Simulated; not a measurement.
Results of a calculation; reference values are marked as such.
Species: Ar3+. Configuration: [Ne] 3s2 3p3 (the NIST ground configuration). Code: a radial shooting solver on a logarithmic mesh with Libxc functionals. Model: non-relativistic Kohn-Sham, XLYP, spin-polarised, spherical densities, point nucleus; open shells are filled with parallel spins first.

Unscreened Slater integrals over Kohn-Sham orbitals (cm^-1). They are taken over the spin-up orbitals. Empty in this configuration: 3d.

| integral | value |
|---|---|
| F0(3p,3p) | 142650 |
| F2(3p,3p) | 72689 |
| F0(3p,3s) | 147590 |
| G1(3p,3s) | 98877 |
| F0(3p,2p) | 192820 |
| F2(3p,2p) | 36543 |
| G0(3p,2p) | 14834 |
| G2(3p,2p) | 15071 |
| F0(3p,2s) | 189850 |
| G1(3p,2s) | 11371 |
| F0(3p,3d) | 130430 |
| F2(3p,3d) | 64063 |
| G1(3p,3d) | 80175 |
| G3(3p,3d) | 48957 |
| F0(3s,3s) | 153140 |
| F0(3s,2p) | 202720 |
| G1(3s,2p) | 16487 |
| F0(3s,2s) | 200350 |
| G0(3s,2s) | 13186 |
| F0(3s,3d) | 134450 |
| G2(3s,3d) | 61377 |
| F0(2p,2p) | 534350 |
| F2(2p,2p) | 248750 |
| F0(2p,2s) | 500420 |
| G1(2p,2s) | 294110 |
| F0(2p,3d) | 163420 |
| F2(2p,3d) | 26290 |
| G1(2p,3d) | 16969 |
| G3(2p,3d) | 9556.8 |
| F0(2s,2s) | 478050 |
| F0(2s,3d) | 163110 |
| G2(2s,3d) | 14530 |
| F0(3d,3d) | 121020 |
| F2(3d,3d) | 59093 |
| F4(3d,3d) | 37455 |

Derived for the open shells (J is the average intra-shell exchange parameter used in DFT+U). 3p: J = F2/5 = 14540 cm^-1.

The calculation behind this took 0.09 s on one thread (processor not recorded).
